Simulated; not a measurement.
Computed with an electronic-structure code on PBE0-D4/def2-TZVP structures; ΔE is electronic, products minus reactants. CCSD(T)/CBS adds triple-zeta CCSD(T) − MP2 to the extrapolated MP2 energy (def2 sets, frozen cores). DFT in def2-TZVPP. B3LYP here is the variant with VWN-RPA as its local correlation; programs differ in this. Elements past krypton have def2 core potentials. For Hf, Se outer-core shells are correlated without core-valence functions, which leaves a few kJ/mol of doubt a bond. Scalar relativity is left out up to krypton. One conformer a species, not always the lowest. Close contacts that the SMILES don't draw, and that count in the energies: Cl···Al 2.55 Å in `C[O][AlH][CH2]Cl`.

`C[O][AlH][CH2]Cl` + `[OH][Hf]([OH])([SeH])[SeH]` → `Cl[CH2][AlH][SeH]` + `C[O][Hf]([OH])([OH])[SeH]`  (redistribution)

`C[O][AlH][CH2]Cl`:

Cartesian coordinates in Å:
```
C -0.377 1.837 -0.507
O -1.043 0.622 -0.660
Al -0.707 -0.986 -0.283
C 1.042 -1.457 0.454
Cl 0.199 -1.274 2.086
H 0.678 1.712 -0.227
H -0.409 2.403 -1.444
H -0.858 2.443 0.268
H -1.805 -2.072 -0.569
H 1.414 -2.478 0.421
H 1.867 -0.749 0.460
```

`[OH][Hf]([OH])([SeH])[SeH]`:

```xyz
9

O    -1.972   -0.204   -0.276
Hf   -0.081   -0.106   -0.124
O     0.906   -1.178   -1.342
Se    0.434    2.416   -0.457
Se    0.719   -0.921    2.206
H    -2.880   -0.456   -0.417
H     1.230   -1.680   -2.083
H     1.873    2.121   -0.350
H    -0.228    0.008    2.843
```

`Cl[CH2][AlH][SeH]`:

Cartesian coordinates in Å:
```
Cl 1.450 1.055 1.064
C -0.202 0.371 1.059
Al -0.666 -0.551 -0.621
Se 0.850 -0.649 -2.350
H -0.889 1.196 1.259
H -0.269 -0.306 1.914
H -2.085 -1.229 -0.790
H 1.812 0.113 -1.536
```

`C[O][Hf]([OH])([OH])[SeH]`:

```xyz
12

C     0.205    2.082   -1.247
O     0.177    0.878   -0.554
Hf   -0.098   -0.727    0.430
O    -1.322   -0.483    1.886
O    -0.726   -2.146   -0.701
Se    2.292   -1.286    1.344
H    -0.443    2.822   -0.766
H     1.224    2.478   -1.271
H    -0.135    1.940   -2.279
H    -2.040   -0.393    2.502
H    -0.891   -2.727   -1.435
H     1.757   -2.437    2.090
```

Q: Is it downhill or uphill in electronic energy at CCSD(T)/CBS, and by how much? (Best estimate.)

A: the program gave: Downhill: ΔE = -0.18 eV.

Q: What do these levels give: ωB97X-V, B3LYP, HF/def2-TZVPP, CCSD(T)/def2-TZVPP, SCS-MP2/def2-QZVPP, CCSD/CBS(def2)? (An estimate is asked.)

A: The calculation gave: ωB97X-V -0.20, B3LYP -0.19, HF/def2-TZVPP -0.19, CCSD(T)/def2-TZVPP -0.15, SCS-MP2/def2-QZVPP -0.17, CCSD/CBS(def2) -0.20 eV.

Largest T1 diagnostic among the species: 0.014.

In def2-TZVPP, CCSD(T) changes the Hartree–Fock value by +0.04 eV (the triples alone add +0.02 eV) and MP2 changes it by +0.05 eV.

Wall-clock times of runs on species here (8 to 12 atoms): PBE0-D4/def2-TZVPP single point (4 runs), 2.4 to 14 s each on 2 to 4 threads; MP2/def2-QZVPP single point (4 runs), 5.5 to 22 s each on 2 to 4 threads, plus one NVIDIA H100 GPU for 2 of the runs; wB97X-V/def2-TZVPP single point (4 runs), 6 to 29 s each on 2 to 4 threads; CCSD(T)/def2-TZVPP single point (4 runs), 8.5 s to 2.5 min each on 2 to 4 threads, plus one NVIDIA H100 GPU for 2 of the runs; PBE0-D4/def2-TZVP relaxation (4 runs), 18 to 72 s each on 2 to 4 threads, plus one NVIDIA H100 GPU for 2 of the runs; PBE0-D4/def2-TZVP vibrational analysis, 2.3 min on one NVIDIA H100 GPU, with 2 threads. They ran on various AMD EPYC and Arm Neoverse processors (where recorded). Some hosts and some GPUs were shared with other jobs. The program was a development build.
